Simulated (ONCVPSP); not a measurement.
# Cutoff test, U, ONCV

```
Element                 : U
Generator               : ONCVPSP 4.0.1
Type                    : optimised norm-conserving Vanderbilt (ONCV)
Functional              : PBE
Relativity              : scalar-relativistic
Frozen core             : [Xe] 4f14 5d10 6s2
Valence charge          : 12
Reference configuration : 5f2.5 6p6 6d1.5 7s2
Partial waves           : 7s: rc 3.60 bohr, ncon 4, nbas 7, qcut 1.7 1/bohr, 2 projectors, debl 3.3 Ha; 6p: rc 2.20 bohr, ncon 3, nbas 7, qcut 4.9 1/bohr, 2 projectors, debl 0.5 Ha; 6d: rc 3.60 bohr, ncon 4, nbas 9, qcut 4.6 1/bohr, 2 projectors, debl 3.9 Ha; 5f: rc 1.85 bohr, ncon 5, nbas 10, qcut 8.4 1/bohr, 2 projectors, debl 2 Ha
Local potential         : polynomial inside 1.85 bohr (lpopt 2, dvloc0 0 Ha)
Core correction         : Teter function fitted to the true core (icmod 2), fcfact 0.35
```

In the p channel the program set the typed energies aside and used -0.892, 0.250 Ha.

**Question.** For each optimised wave give the share of its norm inside rc, the residual kinetic energy above qcut (Ha) and the cutoffs (Ha) for errors of 10, 1, 0.1 and 0.01 mHa per electron.

**Answer.**

| wave | norm inside rc | residual KE | 10 mHa | 1 mHa | 0.1 mHa | 0.01 mHa |
| --- | --- | --- | --- | --- | --- | --- |
| 7s | 0.431 | 2.9e-03 | 1.0 | 2.7 | 7.9 | 9.5 |
| s projector 2 | 0.164 | 8.9e-01 | 10.7 | 13.3 | 15.5 | 20.8 |
| 6p | 0.776 | 5.4e-05 | 4.1 | 8.9 | 11.6 | 34.4 |
| p projector 2 | 0.117 | 7.1e-05 | 3.8 | 9.0 | 11.7 | 24.4 |
| 6d | 0.703 | 2.0e-09 | 3.6 | 5.1 | 6.5 | 7.6 |
| d projector 2 | 0.170 | 2.4e-05 | 6.0 | 7.6 | 9.6 | 12.6 |
| 5f | 0.784 | 1.8e-04 | 27.4 | 31.9 | 43.4 | 116.4 |
| f projector 2 | 0.105 | 3.6e-04 | 27.5 | 33.0 | 48.8 | 133.8 |

The occupied waves need 32 Ha and 43 Ha for 1 and 0.1 mHa. Note: no bound ghost flagged; GHOST(+) flagged for s at 23.6 eV.

Cost: the ONCVPSP run behind this took 6.8 s of wall time on one thread (processor not recorded).
